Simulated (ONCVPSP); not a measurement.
## Debugging a pseudopotential input (thorium, ONCVPSP 4.0.1)

Command:

```bash
oncvpsp.x < Th.dat > Th.out
```

Input:

```
# ATOM AND REFERENCE CONFIGURATION
# atsym  z   nc   nv     iexc    psfile
  Th 90.00   13    4        4      upf
#
#   n    l    f
    1    0    2.00
    2    0    2.00
    2    1    6.00
    3    0    2.00
    3    1    6.00
    3    2   10.00
    4    0    2.00
    4    1    6.00
    4    2   10.00
    4    3   14.00
    5    0    2.00
    5    1    6.00
    5    2   10.00
    6    0    2.00
    6    1    6.00
    6    2    2.00
    7    0    2.00
#
# PSEUDOPOTENTIAL AND OPTIMIZATION
# lmax
    3
#
#   l,   rc,      ep,       ncon, nbas, qcut
    0    2.75    0.00    4    8    4.30
    1    2.55    0.00    6    8    5.70
    2    3.35    0.00    5   10    3.90
    3    3.55    0.25    4    7    3.60
#
# LOCAL POTENTIAL
# lloc, lpopt,  rc(5),   dvloc0
    4    5    1.70    0.00
#
# VANDERBILT-KLEINMAN-BYLANDER PROJECTORs
# l, nproj, debl
    0    2    2.20
    1    2    2.80
    2    3    1.00
    3    2    3.40
#
# MODEL CORE CHARGE
# icmod, fcfact, rcfact
    0    0.00    0.00
#
# LOG DERIVATIVE ANALYSIS
# epsh1, epsh2, depsh
   -3.00    5.00    0.02
#
# OUTPUT GRID
# rlmax, drl
    6.00    0.01
#
# TEST CONFIGURATIONS
# ncnf
    4
# nvcnf
#   n    l    f
    4
    6    0    2.00
    6    1    6.00
    6    2    2.00
    7    0    1.00
#
    4
    6    0    2.00
    6    1    6.00
    6    2    2.00
    7    0    0.00
#
    4
    6    0    2.00
    6    1    6.00
    6    2    1.00
    7    0    0.00
#
    5
    6    0    2.00
    6    1    6.00
    6    2    2.00
    7    0    0.00
    5    3    1.00
#
```

This is an input that runs to its end, with one change: ncon of l = 1 set to 6. The unchanged file is no sound one. Note: no bound ghost flagged; GHOST(+) flagged for s at 10.3 eV, f at 84.9 eV.

Problem. How does the run end?

Solution. The program refuses the input: "test_data: must have 3 <= ncon <= 5, l= 1".

```
ONCVPSP  (Optimized Norm-Conservinng Vanderbilt PSeudopotential)
scalar-relativistic version 4.0.1

test_data: must have 3 <= ncon <= 5, l=   1
test_data: must have ncon+3 <= nbas <= ncon+5, l=   1
 for nproj=2
ERROR: test_data found   2 ERROR; stopping
```
